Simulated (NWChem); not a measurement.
```
                      SMILES    formula  geometry optimised at
-  -------------------------  ---------  ---------------------
A                   C(F)(C)C      C3H7F          PBE0/def2-SVP
B                c1c(F)cccc1      C6H5F          PBE0/def2-SVP
C                       ClBr       BrCl          PBE0/def2-SVP
D  [NH]=[Mo](=[O])([SH])[Cl]  MoNH2SOCl          PBE0/def2-SVP
```

Q: Rank by dipole moment, lowest first, as NWChem gives it at M06/def2-SVP; def2 core potentials past Kr. Flexible species stand in one conformer each, which need not be the lowest.

A: C (0.68 D), B (1.40 D), A (1.83 D), D (2.67 D)
